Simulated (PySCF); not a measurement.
# A series of related compounds

GIAO PBE0/pcSseg-1 with x2c-TZVPall-2c (s decontracted) on the heavy atoms, X2C, PBE0-D3(BJ)/def2-SVP geometries, gas phase, PySCF. M is the heaviest atom of each compound, L the lightest kind of atom bonded to it; the spin change is spin–orbit less spin-free X2C; one conformer each, equivalent atoms averaged; a dash stands where the basis or a missing run makes a value unusable.

Known, with spin–orbit coupling:
```csv
compound,M,"σ(M), ppm",L,"σ(L), ppm","spin change at L, ppm","size of Vzz(M), au","ρ(M) less the first compound's, bohr⁻³"
Au(SPMe3)F,Au,12100,F,412.2,-11.6,4.93,–
```

Problem. Fill in the table for: Au(SPMe3)(OH); Au(SPMe3)H.

Solution. 
```
     compound   M  σ(M), ppm  L  σ(L), ppm  spin change at L, ppm  size of Vzz(M), au  ρ(M) less the first compound's, bohr⁻³
Au(SPMe3)(OH)  Au      11591  O      306.5                  -10.4                5.40                                    +9.4
   Au(SPMe3)H  Au      11761  H      32.05                  +0.96                6.11                                   +28.1
```

Run times: 6 timed runs behind this (inputs of 16 to 17 atoms) needed 2.4 to 11 min of wall time each (median 5.7 min), on one thread of AMD EPYC 7R43 or Arm Neoverse V2. The hosts were shared with other jobs.
